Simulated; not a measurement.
The numbers below are computed, except where a source is named.
The argon ion Ar2+, configuration [He] 2s2 2p5 3s2 3p5 (not the ground configuration). Code: a radial shooting solver on a logarithmic mesh with Libxc functionals. Model: non-relativistic Kohn-Sham, SCAN, spin-polarised, spherical densities, point nucleus; open shells are filled with parallel spins first; meta-GGA in the generalised Kohn-Sham scheme.

Unscreened Slater integrals over Kohn-Sham orbitals (eV). They are taken over the spin-up orbitals.

integral    value
F0(3p,3p)  17.931
F2(3p,3p)  9.0902
F0(3p,3s)  18.553
G1(3p,3s)  12.410
F0(3p,2p)  24.286
F2(3p,2p)  4.5274
G0(3p,2p)  1.7700
G2(3p,2p)  1.8165
F0(3s,3s)  19.249
F0(3s,2p)  25.520
G1(3s,2p)  1.9882
F0(2p,2p)  68.243
F2(2p,2p)  31.982

Derived for the open shells (J is the average intra-shell exchange parameter used in DFT+U). 2p: J = F2/5 = 6.396 eV. 3p: J = F2/5 = 1.818 eV.

Run time: the run behind this took 0.25 s on one thread of Intel Xeon Platinum 8259CL. The host was shared with other jobs, which can slow a run.
